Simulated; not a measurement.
Reactions of CH$_{6}$OSSn (`C[O][SnH2][SH]`).

Program: an electronic-structure code. Geometries: PBE0-D4/def2-TZVP. ΔE: electronic, gas phase. CCSD(T)/CBS adds triple-zeta CCSD(T) − MP2 to the extrapolated MP2 energy (def2 sets, frozen cores). This one scheme is used for every species, atoms too. DFT in def2-TZVPP. Open shells (•) are unrestricted, without spin–orbit coupling. Elements past krypton have def2 core potentials. For Br, Se, Sn outer-core shells are correlated without core-valence functions, so the limit isn't a true one: a few kJ/mol of doubt a bond, and 10 to 20 or more in all where bonds break to atoms. Scalar relativity is left out up to krypton. Each species was taken in one conformer, which may not be the lowest.

```json
{"reaction": "`C[O][SnH2][SH]` + PH₃ → `[PH2][SnH2][SH]` + CH₃OH", "HF/CBS(def2) (kJ/mol)": "-13", "PBE-D4 (kJ/mol)": "-28", "CCSD(T)/CBS(def2) (kJ/mol)": "-20"}
{"reaction": "`C[O][SnH2][SH]` + HBr → `C[O][SnH2][Br]` + H₂S", "HF/CBS(def2) (kJ/mol)": "-63", "PBE-D4 (kJ/mol)": "-48", "CCSD(T)/CBS(def2) (kJ/mol)": "-53"}
{"reaction": "`C[O][SnH2][SH]` + H₂ → `[SH][SnH3]` + CH₃OH", "HF/CBS(def2) (kJ/mol)": "-21", "PBE-D4 (kJ/mol)": "-1", "CCSD(T)/CBS(def2) (kJ/mol)": "5"}
{"reaction": "`C[O][SnH2][SH]` + H• → `C[O][SnH][SH]`• + H₂", "HF/CBS(def2) (kJ/mol)": "-105", "PBE-D4 (kJ/mol)": "-154", "CCSD(T)/CBS(def2) (kJ/mol)": "-136"}
{"reaction": "`C[O][SnH2][SH]` → H• + `C[O][SnH][SH]`•", "HF/CBS(def2) (kJ/mol)": "246", "PBE-D4 (kJ/mol)": "284", "CCSD(T)/CBS(def2) (kJ/mol)": "324"}
{"reaction": "`C[O][SnH2][SH]` + SiH₄ → `[SiH3][SnH2][SH]` + CH₃OH", "HF/CBS(def2) (kJ/mol)": "0", "PBE-D4 (kJ/mol)": "-20", "CCSD(T)/CBS(def2) (kJ/mol)": "-8"}
{"reaction": "`C[O][SnH2][SH]` + `[OH][Al]([OH])[OH]` → `C[O][Al]([OH])[OH]` + `[OH][SnH2][SH]`", "HF/CBS(def2) (kJ/mol)": "-7", "PBE-D4 (kJ/mol)": "-3", "CCSD(T)/CBS(def2) (kJ/mol)": "0"}
{"reaction": "`C[O][SnH2][SH]` → `[SH][SnH3]` + `C=O`", "HF/CBS(def2) (kJ/mol)": "95", "PBE-D4 (kJ/mol)": "122", "CCSD(T)/CBS(def2) (kJ/mol)": "130"}
{"reaction": "`C[O][SnH2][SH]` + H₂Se → `[SH][SnH2][SeH]` + CH₃OH", "HF/CBS(def2) (kJ/mol)": "-65", "PBE-D4 (kJ/mol)": "-66", "CCSD(T)/CBS(def2) (kJ/mol)": "-64"}
{"reaction": "`C[O][SnH2][SH]` + H₂ → `C[O][SnH3]` + H₂S", "HF/CBS(def2) (kJ/mol)": "26", "PBE-D4 (kJ/mol)": "48", "CCSD(T)/CBS(def2) (kJ/mol)": "49"}
```

Largest T1 diagnostic: 0.018, for `C[O][SnH][SH]`•.

Wall-clock times of runs on species here (2 to 10 atoms): PBE-D4/def2-TZVPP single point (19 runs), 0.1 to 8 s each on 2 to 4 threads; PBE0-D4/def2-TZVPP single point (19 runs), 0.05 to 11 s each on 2 to 4 threads; CCSD(T)/def2-TZVPP single point (19 runs), 0.1 s to 4.5 min each on 2 to 4 threads, plus one NVIDIA H100 GPU for 2 of the runs; PBE0-D4/def2-TZVP relaxation (19 runs), 0.15 s to 1.7 min each on 2 to 4 threads, plus one NVIDIA H100 GPU for 2 of the runs; PBE0-D4/def2-TZVP vibrational analysis (17 runs), 0.15 s to 5.4 min each on 2 to 4 threads. They ran on various AMD EPYC, Arm Neoverse and Intel Xeon processors (where recorded). Some hosts and some GPUs were shared, so the times are rough. The program was a development build.
